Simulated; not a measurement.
Species: the einsteinium ion Es3+. Configuration: [Rn] 5f10. Method: Dirac Kohn-Sham, BLYP, spin-unpolarised, spherical densities, point nucleus; open shells are shared between the two j in proportion to 2j + 1; speed of light set to 1370.36 atomic units (10 times the physical value, a model run); computed with a radial shooting solver on a logarithmic mesh with Libxc functionals.

Normalised radial functions P(r) = r R(r) (large component), r in bohr:

| r | 6p3/2 | 6d3/2 | 6d5/2 |
|---|---|---|---|
| 0.001262 | 0.0015 | 0.0000 | 0.0000 |
| 0.001991 | 0.0036 | 0.0000 | 0.0000 |
| 0.003166 | 0.0085 | 0.0001 | 0.0001 |
| 0.004996 | 0.0193 | 0.0005 | 0.0005 |
| 0.007882 | 0.0414 | 0.0018 | 0.0018 |
| 0.01244 | 0.0811 | 0.0061 | 0.0060 |
| 0.01962 | 0.1360 | 0.0188 | 0.0188 |
| 0.03096 | 0.1697 | 0.0509 | 0.0508 |
| 0.04884 | 0.0938 | 0.1103 | 0.1102 |
| 0.07768 | -0.1327 | 0.1608 | 0.1607 |
| 0.1226 | -0.2150 | 0.0767 | 0.0769 |
| 0.1934 | 0.1581 | -0.1619 | -0.1617 |
| 0.3051 | 0.2543 | -0.1583 | -0.1585 |
| 0.4813 | -0.3864 | 0.2447 | 0.2444 |
| 0.7594 | -0.1667 | 0.2310 | 0.2313 |
| 1.198 | 0.7753 | -0.3896 | -0.3890 |
| 1.906 | 0.7749 | -0.7455 | -0.7453 |
| 3.007 | 0.2410 | -0.5061 | -0.5064 |
| 4.744 | 0.0203 | -0.1335 | -0.1337 |
| 7.484 | 0.0002 | -0.0088 | -0.0088 |

6p3/2: eigenvalue -48.393 eV, 4 radial nodes at r = 0.0606, 0.166, 0.372, 0.821 bohr, <r> = 1.67 bohr, 90 % of the charge inside 2.41 bohr. 6d3/2 (empty): eigenvalue -24.613 eV, 3 radial nodes at r = 0.144, 0.372, 0.919 bohr, <r> = 2.29 bohr, 90 % of the charge inside 3.40 bohr. 6d5/2 (empty): eigenvalue -24.602 eV, 3 radial nodes at r = 0.144, 0.372, 0.919 bohr, <r> = 2.29 bohr, 90 % of the charge inside 3.40 bohr.

Timing: the calculation behind this took 0.21 s (wall time) on one thread (processor not recorded).
